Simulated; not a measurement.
`C[SiH](F)[SiH2]N` + H₂Te → `N[SiH2][TeH]` + `C[SiH2]F` at 600 K and 1 bar (cleavage of the Si–Si bond).

Program: an electronic-structure code. Geometries: PBE0-D4/def2-TZVP. ΔE: electronic, gas phase. CCSD(T)/CBS is the MP2 limit (def2-TZVPP, def2-QZVPP) plus CCSD(T) − MP2 in def2-TZVPP, frozen cores. Elements past krypton have def2 core potentials. For Te outer-core shells are correlated without core-valence functions, which leaves a few kJ/mol of doubt a bond. One conformer a species, not always the lowest.

```json
{"species": "`C[SiH](F)[SiH2]N`", "CCSD(T)/CBS energy (Eh)": "-775.61955", "H − E (kJ/mol)": "318.8", "S (J/(mol·K))": "503.9"}
{"species": "H₂Te", "CCSD(T)/CBS energy (Eh)": "-268.91024", "H − E (kJ/mol)": "52.9", "S (J/(mol·K))": "255.0"}
{"species": "`N[SiH2][TeH]`", "CCSD(T)/CBS energy (Eh)": "-614.55865", "H − E (kJ/mol)": "183.6", "S (J/(mol·K))": "408.1"}
{"species": "`C[SiH2]F`", "CCSD(T)/CBS energy (Eh)": "-430.00374", "H − E (kJ/mol)": "191.3", "S (J/(mol·K))": "351.0"}
```

H − E and S are ideal-gas, rigid-rotor, harmonic terms from PBE0-D4/def2-TZVP, for one conformer and one mirror image of each species. 1 Eh = 2625.50 kJ/mol, R = 8.31446 J/(mol·K).

Q: By hand: ΔE, ΔH, ΔS and ΔG.

A: ΔE = (-614.55865) + (-430.00374) − (-775.61955) − (-268.91024) = -0.03260 Eh = -85.6 kJ/mol. Δ(H − E) = 183.6 + 191.3 − 318.8 − 52.9 = 3.2, so ΔH = -82.4 kJ/mol. ΔS = 408.1 + 351.0 − 503.9 − 255.0 = 0.2 J/(mol·K). ΔG = -82.4 − 600 × (0.2)/1000 = -82.5 kJ/mol.

Q: By hand: the equilibrium constant, and the temperature at which ΔG would vanish if ΔH and ΔS stayed fixed.

A: log₁₀ K = −ΔG/(RT ln 10) = 7.2. ΔH and −TΔS have one sign here, so there is no such temperature. One of them is within its doubt of zero, so this could turn.

The number of gas molecules stays the same, so ΔS is small and ΔH decides. A doubt of 5 kJ/mol in ΔE shifts log₁₀ K by 0.4 here. Other conformers and mirror images would add mixing entropy, several J/(mol·K) or more a flexible species. Modes under 60 cm⁻¹, often nearly free rotors, make the harmonic entropy too high. These are equilibria of isolated gas molecules and say nothing of rates. Largest T1 diagnostic: 0.011 (customary marks: 0.02 for closed shells, 0.045 for open ones).

Wall times of runs on species here (3 to 13 atoms): PBE0-D4/def2-TZVPP single point (4 runs), 0.25 to 3.8 s each on 2 to 4 threads; CCSD(T)/def2-QZVPP single point, 3 s on 2 threads; MP2/def2-QZVPP single point (3 runs), 11 to 28 s each on 2 to 4 threads; PBE0-D4/def2-TZVP relaxation (4 runs), 1.4 to 77 s each on 2 to 4 threads; CCSD(T)/def2-TZVPP single point (4 runs), 0.75 s to 4.4 min each on 2 to 4 threads, plus one NVIDIA H100 GPU for one of the runs; PBE0-D4/def2-TZVP vibrational analysis (4 runs), 1.5 s to 3.1 min each on 2 to 4 threads. They ran on various AMD EPYC and Arm Neoverse processors (where recorded). Some hosts and some GPUs were shared with other jobs. The program was a development build.
